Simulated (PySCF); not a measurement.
## Dy(amd)3: one run

Dy(amd)3 (singlet in the valence; each metal's 4f electrons, 9 of them, lie in its core potential, out of spins and levels). PySCF 2.14.0, RKS B3LYP, Dy lcecp-1-SVP with ECP55, N def2-SVP, C def2-SVP, H def2-SVP; non-relativistic Hamiltonian with scalar-relativistic core potentials where named; density fitting; no spin-orbit coupling. The geometry is an unrelaxed template.

```python
mol = gto.M(atom='''
Dy     0.00000     0.00000     0.00000
N      2.23590     0.00000     1.13500
N      2.23590     0.00000    -1.13500
C      2.91590     0.00000     0.00000
H      4.01590     0.00000     0.00000
H      2.73590     0.00000     2.02000
H      2.73590     0.00000    -2.02000
N     -1.11800     1.93640     1.13500
N     -1.11800     1.93640    -1.13500
C     -1.45800     2.52530     0.00000
H     -2.00800     3.47790     0.00000
H     -1.36800     2.36940     2.02000
H     -1.36800     2.36940    -2.02000
N     -1.11800    -1.93640     1.13500
N     -1.11800    -1.93640    -1.13500
C     -1.45800    -2.52530     0.00000
H     -2.00800    -3.47790     0.00000
H     -1.36800    -2.36940     2.02000
H     -1.36800    -2.36940    -2.02000''',
    basis={'Dy': 'lcecp-1-SVP', 'N': 'def2-SVP', 'C': 'def2-SVP', 'H': 'def2-SVP'},
    ecp={'Dy': 'lcecp-1-SVP'},
    charge=0, spin=0)
mf = dft.RKS(mol, xc='B3LYP')
mf.grids.atom_grid = (50, 194)  # f atoms: unpruned, at least (60, 302)
mf = mf.density_fit()  # fitting sets: Dy AutoAux, N def2-universal-JKFIT, C def2-universal-JKFIT, H def2-universal-JKFIT
mf.conv_tol = 1e-08; mf.max_cycle = 55
mf.kernel(dm0)  # dm0: free metal ions and neutral atoms
```

Run from Python with OMP_NUM_THREADS=4; the lines above give its settings. Where DIIS fails, smearing, a level shift and second-order steps follow.
It took 8.7 s on 4 threads of Arm Neoverse V1, on a shared host, peak memory 1.5 GiB.

Q: Where do the frontier levels lie, over both spins?

A: HOMO -5.54 eV, LUMO 0.10 eV. The 4f levels lie in the core potential and are missing.

Q: What are the Mulliken charges and spins?

A: 
```csv
atom,charge (e),spin (e)
Dy1,0.965,0.000
N2,-0.376,0.000
N3,-0.376,0.000
C4,0.200,0.000
H5,-0.006,0.000
H6,0.118,0.000
H7,0.118,0.000
N8,-0.376,0.000
N9,-0.376,0.000
C10,0.200,0.000
H11,-0.006,0.000
H12,0.118,0.000
H13,0.118,0.000
N14,-0.376,0.000
N15,-0.376,0.000
C16,0.200,0.000
H17,-0.006,0.000
H18,0.118,0.000
H19,0.118,0.000
```
The spin of the 4f electrons in the core isn't counted.

An lcecp potential fixes the number of 4f electrons, so in runs with it no electron can move into or out of that shell.
